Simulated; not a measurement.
PBE against PBE0 for hexachlorodisilane, multiplicity 1. Each level is taken at its own relaxed geometries (where no basis is named, def2-SVP; DFT functionals carry a dispersion term only where D3 is named).

The structure compared is the lowest at PBE0 among those that both levels reach and that pass the checks made (modes over 15 cm⁻¹, clear bonding, no singlet with degenerate open orbitals and, where defined, T1 under 0.022 for singlets or 0.03 for open shells and <S²> within 0.1 of the pure value). Its geometry at PBE0:

```xyz
8

Cl    -0.2099     0.4046    -2.6364
Si     0.1175     0.9364    -0.6849
Cl    -1.2427     2.3658    -0.1325
Cl     2.0126     1.6922    -0.4952
Si    -0.1175    -0.9363     0.6849
Cl    -1.9886    -1.7348     0.4407
Cl     1.2903    -2.3370     0.1801
Cl     0.1383    -0.3909     2.6434
```
Charge 0, spin multiplicity 1.

| quantity | PBE | PBE0 | PBE − PBE0 |
|---|---|---|---|
| mean Cl–Si bond (Å) | 2.067 | 2.049 | +0.018 |
| mean Si–Si bond (Å) | 2.347 | 2.332 | +0.015 |
| highest mode (cm⁻¹) | 604 | 634 | -30 |
| harmonic zero-point energy (kcal/mol) | 7.43 | 7.76 | -0.33 |

The ab initio and DFT runs are restricted. PBE started from a stationary point reached with GFN2-xTB; PBE0 started from a stationary point reached with GFN2-xTB. Only some starts were tried; other isomers or loose complexes may lie lower. Modes are matched by rank, not by symmetry. 

PBE0 is itself an approximate functional, so these are differences between two approximations. Differences are taken before rounding.
Bonds are judged by distance (1.2 times the sum of covalent radii, 1.32 for bridging hydrogen, 1.5 where pieces are held stiffly; atoms across a flat four-ring of two O, N, S or halogen bridges, and doubly bridged s-block atoms, are not joined).
